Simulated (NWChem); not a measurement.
System: C$_{5}$H$_{4}$O; SMILES C(C1=COC1)#C

```xyz
10

C     -0.0086    -2.7519     0.0000
C      0.0452    -1.5237     0.0000
C      0.0631    -0.1228     0.0000
C      0.9694     0.9033     0.0000
O      0.0965     1.9667     0.0000
C     -0.9939     0.9738     0.0000
H     -0.0456    -3.8318     0.0000
H      2.0586     1.0576     0.0000
H     -1.6116     1.0767    -0.9149
H     -1.6116     1.0767     0.9149
```
Atoms are numbered in this order, from 1.

Level: PBE-D3(BJ)/def2-SVP (NWChem), optimised geometry, unscaled harmonic frequencies. 

```
frequency (cm⁻¹)  IR intensity (km/mol)
----------------  ---------------------
172                                 0.6
176                                 0.9
425                                27.9
489                                 3.0
510                                 7.7
545                                42.1
617                                 0.3
667                                33.1
828                                11.9
880                                31.8
952                                41.5
953                                 4.6
1063                              105.7
1071                                2.8
1156                                0.9
1204                                8.8
1295                               63.3
1402                                4.3
1628                               20.2
2145                               24.8
3007                               16.2
3085                                6.3
3160                                2.7
3409                              102.3
```

```json
{
 "zero_point_energy": "44.1 kcal/mol",
 "thermal correction to the enthalpy at 298.15 K (with zero-point energy)": "48.2 kcal/mol",
 "heat capacity Cv": "20.0 cal/(mol K)",
 "entropy at 298.15 K and 1 atm (symmetry number 1)": "74.2 cal/(mol K)",
 "dipole_moment": "0.44 D"
}
```

Rigid rotor and harmonic oscillator.
